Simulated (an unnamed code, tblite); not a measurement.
Spin states of MnCl tetracyanoporphyrin (C₂₄H₈ClMnN₈), formally d⁴, each relaxed with r2SCAN-D4/def2-SVP in the unnamed code. Electronic energies in the gas phase.

The xTB rows come from tblite. Single mean-field runs in def2-SVP are fitted with def2-universal-jkfit.

Triplet geometry:

Cartesian coordinates in Å:
```
N 2.0206 5.2001 2.2545
C 1.6383 4.1859 1.8256
C 1.1737 2.9394 1.3040
C 0.1094 2.3137 1.9677
C -0.5255 2.8541 3.1406
C -1.5059 1.9711 3.4884
C -1.4533 0.9066 2.5219
N -0.4539 1.1142 1.6011
C -2.3152 -0.1984 2.5337
C -3.3027 -0.2613 3.5640
N -4.1052 -0.3149 4.4077
C -2.2782 -1.2426 1.5999
C -3.1720 -2.3698 1.6263
C -2.8319 -3.1543 0.5628
C -1.7361 -2.4928 -0.0948
N -1.3921 -1.3295 0.5524
C -1.1044 -2.9927 -1.2419
C -1.5908 -4.2224 -1.7831
N -1.9842 -5.2283 -2.2215
C -0.0306 -2.3743 -1.8971
C 0.6051 -2.9153 -3.0693
C 1.5941 -2.0389 -3.4094
C 1.5454 -0.9774 -2.4394
N 0.5580 -1.1942 -1.5078
C 2.4057 0.1287 -2.4526
C 3.3803 0.2016 -3.4945
N 4.1792 0.2586 -4.3414
C 2.3708 1.1715 -1.5170
C 3.2613 2.3012 -1.5463
C 2.9126 3.0922 -0.4905
C 1.8153 2.4318 0.1658
N 1.4965 1.2493 -0.4589
H -0.2459 3.7887 3.6253
H -2.2073 2.0231 4.3203
H -3.9536 -2.5278 2.3684
H -3.2731 -4.0971 0.2419
H 0.3217 -3.8470 -3.5574
H 2.2991 -2.0937 -4.2380
H 4.0469 2.4561 -2.2848
H 3.3502 4.0377 -0.1728
Mn -0.1128 0.0867 -0.1011
Cl -1.5095 1.1603 -1.3528
```

Quintet geometry (C4v within 0.1 Å):

```xyz
42

N    -1.667    5.778    0.437
C    -1.334    4.664    0.355
C    -0.920    3.301    0.255
C    -0.957    2.524    1.423
C    -1.378    3.023    2.706
C    -1.278    1.979    3.579
C    -0.798    0.855    2.819
N    -0.593    1.204    1.507
C    -0.565   -0.417    3.364
C    -0.832   -0.599    4.755
N    -1.046   -0.746    5.891
C    -0.088   -1.523    2.644
C     0.153   -2.816    3.226
C     0.604   -3.617    2.217
C     0.631   -2.802    1.031
N     0.219   -1.523    1.306
C     1.038   -3.268   -0.229
C     1.437   -4.635   -0.332
N     1.768   -5.750   -0.414
C     1.081   -2.489   -1.396
C     1.511   -2.985   -2.676
C     1.412   -1.941   -3.550
C     0.923   -0.820   -2.791
N     0.737   -1.163   -1.476
C     0.683    0.450   -3.337
C     0.936    0.628   -4.732
N     1.148    0.776   -5.868
C     0.214    1.558   -2.616
C    -0.017    2.855   -3.196
C    -0.468    3.655   -2.186
C    -0.506    2.838   -1.003
N    -0.076    1.563   -1.274
H    -1.703    4.045    2.898
H    -1.504    1.956    4.645
H    -0.005   -3.064    4.275
H     0.896   -4.666    2.256
H     1.845   -4.005   -2.867
H     1.646   -1.916   -4.613
H     0.150    3.105   -4.243
H    -0.751    4.706   -2.224
Mn   -0.206   -0.058   -0.046
Cl   -2.340   -0.659   -0.520
```

Run but left out: HF/STO-3G, PBE0-D4/def2-SVP, HSE06-D4/def2-SVP (triplet: ⟨S²⟩ 2.34 to 7.64, where a pure state has 2.00).

Only these spin states were relaxed.

Question: Estimate which spin state lies lowest at each of these levels, and by how much: GFN1-xTB; GFN2-xTB; PBE-D4/def2-SVP; BLYP-D4/def2-SVP; r2SCAN-D4/def2-SVP; B97M-V/def2-SVP.

Answer: 
```
             level  quintet − triplet (kcal/mol)  lowest of these                                  remarks
          GFN1-xTB                          26.6          triplet                                        –
          GFN2-xTB                          19.1          triplet                                        –
   PBE-D4/def2-SVP                          -8.7          quintet  spin-contaminated (⟨S²⟩ 2.20) (triplet)
  BLYP-D4/def2-SVP                          -6.1          quintet  spin-contaminated (⟨S²⟩ 2.13) (triplet)
r2SCAN-D4/def2-SVP                         -16.3          quintet  spin-contaminated (⟨S²⟩ 2.27) (triplet)
   B97M-V/def2-SVP                         -13.4          quintet                                        –
```

The xTB methods have no term that favours high spin, so they put low spin too low.

```tsv
state	donor atoms	mean metal–ligand distance (Å)	range (Å)	Mulliken spin on the metal (PBE0)
triplet	5	2.046	2.02–2.16	2.10
quintet	5	2.084	2.04–2.27	3.94
```

⟨S²⟩ at PBE0-D4/def2-SVP: triplet 2.34 (pure 2.00), quintet 6.05 (pure 6.00).

Wall times with 42 atoms in the input: BLYP-D4/def2-SVP single point in the unnamed code (2 runs), 6 to 13 s each on one NVIDIA H100 GPU, with 2 threads; PBE-D4/def2-SVP single point in the unnamed code (2 runs), 6.5 to 14 s each on one NVIDIA H100 GPU, with 2 threads; r2SCAN-D4/def2-SVP single point in the unnamed code (2 runs), 12 to 22 s each on one NVIDIA H100 GPU, with 2 threads; B97M-V/def2-SVP single point in the unnamed code (2 runs), 12 to 49 s each on one NVIDIA H100 GPU, with 2 threads; r2SCAN-D4/def2-SVP relaxation in the unnamed code (2 runs), 68 to 81 s each on one NVIDIA H100 GPU, with 2 threads. They ran on 2 threads of AMD EPYC 7R13, plus one NVIDIA H100 GPU. Each time covers all that its run computed. The hosts and some GPUs were shared, and the unnamed code was a development build.
